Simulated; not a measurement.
Z-matrix (Å, degrees):
```
C
H 1 1.0860
H 1 1.0860 2 111.46
H 1 1.0871 2 113.13 3 128.81
O 1 1.4981 2 104.89 3 -112.96
H 5 0.9739 1 114.33 2 174.48
H 5 0.9739 6 110.36 1 -130.56
```
Charge +2, spin multiplicity 2.

These are the program with frozen-core CCSD(T)/cc-pVTZ // PBE0-D3(BJ)/def2-TZVP values and carry that method's errors. The geometry is that of the parent, protonated methanol (CH3OH2+), before the electron was removed.

The HF energy is -114.65627 Ha and the MP2 correlation energy comes out as -0.37926 Ha.

**Question.** Estimate the CCSD correlation energy, the (T) correction, the total energy and the T1 diagnostic.

**Answer.** 
```json
{
 "CCSD correlation energy": "-0.41977 Ha",
 "(T) correction": "-0.01512 Ha",
 "CCSD(T) total energy": "-115.09117 Ha",
 "T1 diagnostic": "0.073"
}
```
This T1 is far above the usual single-reference range: the Hartree–Fock determinant is a poor reference for this dication, so the CCSD and (T) values should be treated with caution.
